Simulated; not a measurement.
One start relaxed at several levels (unnamed code in def2-TZVP with def2 ECPs; the program runs unrestricted): SnCl3, multiplicity 2.

```xyz
4

Sn     0.1020     0.5542     0.3544
Cl     2.1653    -0.4157    -0.5174
Cl    -0.9685    -1.1081     1.7187
Cl    -1.2989     0.9695    -1.5557
```
Charge 0, spin multiplicity 2.

Bonds are judged by distance (1.2 times the sum of covalent radii, 1.32 for bridging hydrogen, 1.5 where pieces are held stiffly; atoms across a flat four-ring of two O, N, S or halogen bridges, and doubly bridged s-block atoms, are not joined).

The multiplicity alone is fixed; the levels may sit in different spatial states.

```csv
level,first stationary point,lowering from it (kcal/mol),final structure,point group,Cl–Sn bonds (Å),lowest mode (cm⁻¹),"rough cost (core-s, shared machine)"
PBE,minimum,0.0,"same bonds, pyramidal, angles summing to 324°",C3v,2.367,89,100
r2SCAN,minimum,0.0,"same bonds, pyramidal, angles summing to 322°",C3v,2.339,97,300
B3LYP (VWN5),minimum,0.0,"same bonds, pyramidal, angles summing to 324°",C3v,2.365,93,300
PBE0,minimum,0.0,"same bonds, pyramidal, angles summing to 323°",C3v,2.332,97,200
```

No other multiplicity that converged ends lower. At the end point <S²> = 0.75. Spin–orbit coupling is left out, which matters for heavy atoms.
